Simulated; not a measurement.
Basis-set extrapolation for C$_{2}$H$_{5}$AlO$_{2}$, SMILES `C=[CH][Al]([OH])[OH]` (PBE0-D4/def2-TZVP geometry, frozen core). Multiplicity 1, RHF reference.

```json
{"": "HF", "def2-TZVPP": "-470.505946", "def2-QZVPP": "-470.524349"}
{"": "MP2 correlation", "def2-TZVPP": "-0.879520", "def2-QZVPP": "-0.946152"}
{"": "CCSD(T) correlation", "def2-TZVPP": "-0.940127", "def2-QZVPP": "not run"}
```

Energies in hartree. Use E(X) = E(∞) + A·exp(−7.88·√X) for Hartree–Fock and E(X) = E(∞) + B·X^(−2.97) for correlation, with X = 3 and 4, and add CCSD(T) minus MP2 of the smaller set to the MP2 limit.

What is the CCSD(T) energy at the basis-set limit?

HF limit: -470.524349 + (-0.018403) × 0.13774 = -470.52688. MP2 limit: -0.946152 + (-0.066632) × 0.74074 = -0.99551. Higher-order term: -0.940127 − (-0.879520) = -0.06061. Total: -471.58300 hartree, 85.9 kcal/mol below CCSD(T)/def2-TZVPP.

Wall-clock times of runs on this molecule (10 atoms): PBE0-D4/def2-TZVPP single point, 2.5 s; CCSD(T)/def2-TZVPP single point, 1.9 min. They ran on 4 threads of Arm Neoverse V1. The hosts were shared with other jobs. The program was a development build.
